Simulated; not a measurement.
singlet silylene (H$_{2}$Si), singlet, at a GFN2-xTB geometry.

Input for the program:
Input:
```yaml
crystal:
  periodic: [false, false, false]
  atoms:
    - {symbol: Si, position_ang: [-0.00666824, -0.00277970, 0.12275926]}
    - {symbol: H, position_ang: [0.04778718, 1.13172388, -0.83406892]}
    - {symbol: H, position_ang: [0.04556812, -1.09280805, -0.88456070]}
basis:
  gaussian:
    orbitals: STO-3G
hamiltonian:
  xc: blyp
accuracy: high
```

Q: What does this run give for the number of basis functions, total energy?

A: 
```
Property                           Result
-------------------------  --------------
number of basis functions              11
total energy               -287.181511 Ha
```
